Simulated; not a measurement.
Born–Oppenheimer molecular dynamics of CH5F3SSi (11 atoms, charge 0, multiplicity 1). It starts from a rough guess of a transition structure, not a stationary point.

The calculation used an electronic-structure code, UKS B3LYP-D4/STO-3G.

```yaml
ensemble: NVE (velocity Verlet)
time_step: 0.5 fs
steps_asked: 150
starting_velocities_drawn_for: 600 K
seed: 687217
```

First frame:

```xyz
11
Properties=species:S:1:pos:R:3
Si -0.580 -0.128 -0.842
C 0.700 -0.749 0.807
F -1.673 0.407 -1.888
F 0.702 0.164 -1.749
F -1.191 -1.601 -0.773
H 0.167 0.530 0.958
S -0.949 1.894 0.621
H 0.122 -1.389 1.467
H 1.547 -0.350 1.375
H 1.202 -1.379 0.072
H -0.046 2.602 -0.049
```

(1) What does the run give?

(2) What happens to the structure?

(3) How do temperature and energy run in time?

Answers

(1) The run went to its last step.

- steps done: 150
- time covered: 75 fs
- mean temperature over the second half: 2698 K
- spread of the potential energy over the second half: 25.9 meV per atom
- mean potential energy of the second half above the start: -221.9 meV per atom

The conserved energy stayed within 0.66 meV per atom of its start (net change 0.43 meV per atom), so the integration is sound. The kinetic energy rose, since the run started high on the potential surface and went downhill. It ends in pieces (CH4 + F3HSSi), so much of that is their flight and rotation, not heat. A run of 0.075 ps of so small a system gives no equilibrium averages. The orbitals were unrestricted but ended closed-shell. Limits of this set-up: minimal basis.

(2) The planned step would form Si1–S7, C2–H6 and break Si1–C2, H6–S7. These pairs go: Si1–S7 2.52 → 2.16 Å, C2–H6 1.39 → 1.20 Å, Si1–C2 2.18 → 5.49 Å, H6–S7 1.79 → 5.73 Å. In the last frame they stand as after the step (other bonds may differ from the relaxed reactants and products). It ends as CH4 + F3HSSi. Pairs count as bonded within 1.25 times the sum of covalent radii (0.12 Å more for H–H). The details hang on the random start.

(3) 
```csv
time (fs),T (K),potential energy less start (eV),conserved less start (meV/atom)
0,600,0.000,0.00
3.5,583,0.022,0.21
7,824,-0.259,0.20
10.5,1503,-1.055,-0.42
14,2041,-1.681,-0.42
17.5,2302,-1.976,0.32
21,2827,-2.595,-0.40
24.5,3109,-2.924,-0.51
28,2967,-2.751,0.26
31.5,3146,-2.958,0.31
35,3368,-3.222,-0.15
38.5,3295,-3.136,-0.12
42,2735,-2.477,0.61
45.5,2582,-2.303,0.27
49,2800,-2.563,-0.30
52.5,2626,-2.358,-0.08
56,2346,-2.027,0.35
59.5,2524,-2.241,-0.32
63,2640,-2.379,-0.59
66.5,2509,-2.219,0.12
70,2735,-2.482,0.08
73.5,2935,-2.719,-0.30
```

Time of the run: 10 min on 1 thread of Arm Neoverse V2 (shared host), peak memory 0.17 GiB.
